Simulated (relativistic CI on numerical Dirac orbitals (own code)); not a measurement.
## Calculated levels, Rn³¹⁺

These numbers are calculated, not measured: Dirac-Coulomb-Breit CI, orbitals from a KLI potential per configuration, model QED (radiative potential, 1s self-energy scaled to tabulated hydrogen-like ionisation energies), unscaled Slater integrals (own radial code, finite nucleus).

Configurations in the expansion (outside the closed core [Ar] 3d10): 4s²4p⁶4d¹⁰4f⁹, 4s²4p⁶4d¹⁰4f⁸5s, 4s²4p⁶4d⁹4f¹⁰, 4s²4p⁶4d¹⁰4f⁷5s², 4s²4p⁶4d¹⁰4f⁸5p, 4s²4p⁶4d⁸4f¹¹, 4s²4p⁵4d¹⁰4f¹⁰, 4s²4p⁶4d¹⁰4f⁸5d, 4s4p⁶4d¹⁰4f¹⁰, 4p⁶4d¹⁰4f¹¹, 4s4p⁵4d¹⁰4f¹¹. Levels of other configurations are missing.

The lowest level is 4s²4p⁶4d¹⁰4f⁹ ⁶H°15/2, with 56 % of that term; Hund's rules for 4s²4p⁶4d¹⁰4f⁹ give ⁶H° with J = 15/2, in agreement.

| No. | Configuration | Term | J | E (eV) | % | Next component (%) | jj configuration (%) |
| --- | --- | --- | --- | --- | --- | --- | --- |
| 1 | 4s²4p⁶4d¹⁰4f⁹ | ⁶H° | 15/2 | 0.0000 | 56 | 31 ⁴I° | 4f7/2^3 (75) |
| 2 | 4s²4p⁶4d¹⁰4f⁹ | ⁴F° | 9/2 | 3.2225 | 43 | 18 ⁶F° | 4f7/2^3 (82) |
| 3 | 4s²4p⁶4d¹⁰4f⁹ | ⁴G° | 11/2 | 3.8222 | 38 | 30 ⁶F° | 4f7/2^3 (71) |
| 4 | 4s²4p⁶4d¹⁰4f⁹ | ⁶H° | 13/2 | 5.8494 | 75 | 19 ⁴I° | 4f5/2^5 4f7/2^4 (81) |
| 5 | 4s²4p⁶4d¹⁰4f⁹ | ⁴D° | 3/2 | 6.0576 | 30 | 25 ²P° | 4f7/2^3 (87) |
| 6 | 4s²4p⁶4d¹⁰4f⁹ | ⁶F° | 11/2 | 7.8658 | 42 | 27 ⁶H° | 4f5/2^5 4f7/2^4 (76) |
| 7 | 4s²4p⁶4d¹⁰4f⁹ | ⁶F° | 7/2 | 8.4526 | 46 | 19 ⁴F° | 4f5/2^5 4f7/2^4 (56) |
| 8 | 4s²4p⁶4d¹⁰4f⁹ | ⁶H° | 15/2 | 8.5943 | 28 | 25 ²K° | 4f5/2^5 4f7/2^4 (67) |
| 9 | 4s²4p⁶4d¹⁰4f⁹ | ⁶H° | 9/2 | 8.6085 | 34 | 27 ⁶F° | 4f5/2^5 4f7/2^4 (78) |
| 10 | 4s²4p⁶4d¹⁰4f⁹ | ²D° | 5/2 | 8.7279 | 20 | 19 ⁴G° | 4f7/2^3 (60) |
| 11 | 4s²4p⁶4d¹⁰4f⁹ | ⁴G° | 7/2 | 8.8635 | 32 | 30 ⁶H° | 4f5/2^5 4f7/2^4 (66) |
| 12 | 4s²4p⁶4d¹⁰4f⁹ | ⁴D° | 1/2 | 10.4715 | 46 | 39 ⁶F° | 4f5/2^5 4f7/2^4 (87) |
| 13 | 4s²4p⁶4d¹⁰4f⁹ | ⁶F° | 5/2 | 10.5444 | 44 | 27 ⁴D° | 4f5/2^5 4f7/2^4 (75) |
| 14 | 4s²4p⁶4d¹⁰4f⁹ | ⁴K° | 17/2 | 11.2326 | 48 | 24 ⁴L° | 4f5/2^5 4f7/2^4 (99) |
| 15 | 4s²4p⁶4d¹⁰4f⁹ | ⁴M° | 21/2 | 11.8074 | 70 | 27 ²N° | 4f5/2^5 4f7/2^4 (91) |
| 16 | 4s²4p⁶4d¹⁰4f⁹ | ⁴L° | 19/2 | 12.0503 | 53 | 23 ⁴M° | 4f5/2^5 4f7/2^4 (94) |
| 17 | 4s²4p⁶4d¹⁰4f⁹ | ⁴P° | 5/2 | 12.7062 | 29 | 25 ⁶H° | 4f5/2^5 4f7/2^4 (61) |
| 18 | 4s²4p⁶4d¹⁰4f⁹ | ⁴H° | 13/2 | 13.0216 | 25 | 24 ⁴I° | 4f5/2^5 4f7/2^4 (84) |
| 19 | 4s²4p⁶4d¹⁰4f⁹ | ²H° | 11/2 | 13.6118 | 28 | 21 ⁶H° | 4f5/2^5 4f7/2^4 (49) |
| 20 | 4s²4p⁶4d¹⁰4f⁹ | ²H° | 9/2 | 13.6428 | 21 | 20 ⁶H° | 4f5/2^5 4f7/2^4 (54) |
| 21 | 4s²4p⁶4d¹⁰4f⁹ | ⁴P° | 3/2 | 13.8964 | 31 | 24 ⁶F° | 4f5/2^5 4f7/2^4 (71) |
| 22 | 4s²4p⁶4d¹⁰4f⁹ | ⁴G° | 11/2 | 13.9985 | 39 | 30 ⁶H° | 4f5/2^4 4f7/2^5 (63) |
| 23 | 4s²4p⁶4d¹⁰4f⁹ | ⁴D° | 7/2 | 14.1170 | 32 | 28 ⁶P° | 4f5/2^5 4f7/2^4 (49) |
| 24 | 4s²4p⁶4d¹⁰4f⁹ | ⁴F° | 9/2 | 15.0944 | 33 | 25 ⁶F° | 4f5/2^4 4f7/2^5 (65) |
| 25 | 4s²4p⁶4d¹⁰4f⁹ | ²K° | 15/2 | 15.1660 | 28 | 24 ⁴K° | 4f5/2^5 4f7/2^4 (83) |
| 26 | 4s²4p⁶4d¹⁰4f⁹ | ²H° | 9/2 | 15.4649 | 28 | 21 ⁴I° | 4f5/2^5 4f7/2^4 (79) |
| 27 | 4s²4p⁶4d¹⁰4f⁹ | ⁴F° | 3/2 | 16.0121 | 48 | 27 ²D° | 4f5/2^5 4f7/2^4 (70) |
| 28 | 4s²4p⁶4d¹⁰4f⁹ | ⁴G° | 7/2 | 16.0254 | 36 | 18 ²F° | 4f5/2^5 4f7/2^4 (77) |
| 29 | 4s²4p⁶4d¹⁰4f⁹ | ⁴F° | 5/2 | 16.3962 | 32 | 29 ⁴G° | 4f5/2^5 4f7/2^4 (79) |
| 30 | 4s²4p⁶4d¹⁰4f⁹ | ⁴H° | 11/2 | 16.8751 | 36 | 25 ⁴G° | 4f5/2^5 4f7/2^4 (61) |
| 31 | 4s²4p⁶4d¹⁰4f⁹ | ⁴I° | 15/2 | 17.0598 | 32 | 25 ⁴M° | 4f5/2^4 4f7/2^5 (84) |
| 32 | 4s²4p⁶4d¹⁰4f⁹ | ²I° | 13/2 | 17.3259 | 31 | 27 ²K° | 4f5/2^5 4f7/2^4 (59) |
| 33 | 4s²4p⁶4d¹⁰4f⁹ | ⁴D° | 5/2 | 17.3378 | 25 | 21 ⁴F° | 4f5/2^4 4f7/2^5 (70) |
| 34 | 4s²4p⁶4d¹⁰4f⁹ | ²F° | 7/2 | 17.4170 | 42 | 28 ⁶F° | 4f5/2^4 4f7/2^5 (66) |
| 35 | 4s²4p⁶4d¹⁰4f⁹ | ⁶F° | 3/2 | 17.6232 | 29 | 28 ²D° | 4f5/2^4 4f7/2^5 (54) |
| 36 | 4s²4p⁶4d¹⁰4f⁹ | ⁴M° | 17/2 | 18.1035 | 42 | 27 ²L° | 4f5/2^4 4f7/2^5 (66) |
| 37 | 4s²4p⁶4d¹⁰4f⁹ | ⁴H° | 13/2 | 18.4522 | 33 | 24 ⁴K° | 4f5/2^5 4f7/2^4 (52) |
| 38 | 4s²4p⁶4d¹⁰4f⁹ | ⁴L° | 17/2 | 18.8094 | 42 | 27 ⁴K° | 4f5/2^4 4f7/2^5 (78) |
| 39 | 4s²4p⁶4d¹⁰4f⁹ | ⁴M° | 19/2 | 18.8781 | 68 | 18 ⁴L° | 4f5/2^4 4f7/2^5 (94) |
| 40 | 4s²4p⁶4d¹⁰4f⁹ | ⁴P° | 1/2 | 19.0641 | 64 | 27 ⁶F° | 4f5/2^4 4f7/2^5 (79) |
| 41 | 4s²4p⁶4d¹⁰4f⁹ | ⁶P° | 5/2 | 19.1024 | 32 | 23 ⁶H° | 4f5/2^4 4f7/2^5 (62) |
| 42 | 4s²4p⁶4d¹⁰4f⁹ | ⁶P° | 7/2 | 19.1761 | 43 | 19 ⁴F° | 4f5/2^4 4f7/2^5 (67) |
| 43 | 4s²4p⁶4d¹⁰4f⁹ | ⁴I° | 11/2 | 19.2136 | 25 | 22 ⁴G° | 4f5/2^4 4f7/2^5 (58) |
| 44 | 4s²4p⁶4d¹⁰4f⁹ | ⁴G° | 9/2 | 19.6318 | 27 | 23 ²H° | 4f5/2^5 4f7/2^4 (49) |
| 45 | 4s²4p⁶4d¹⁰4f⁹ | ⁴I° | 13/2 | 20.2572 | 27 | 25 ²I° | 4f5/2^5 4f7/2^4 (51) |

Energies count from the lowest computed level; ° marks odd parity. Filled j subshells are mostly left out of the jj labels.

The mean weight of the leading LS term, summed over parents, in these 45 levels is 38 %, and that of the leading jj configuration (from the same eigenvectors) 71 %, so jj coupling describes them better and the LS labels are nominal.

At this charge energies of transitions that change n are usually good to better than 1 %, and those within a shell (Δn = 0) to a few per cent. Terms inside the open d or f shell come out 10 to 20 % too wide with unscaled integrals.

LS names give the leading component of a level, which can be under half, so a name can repeat, a term be missing and a line seem to break the LS rules.

Cost: the calculation behind this took 15 s (wall time) on one thread (processor not recorded).
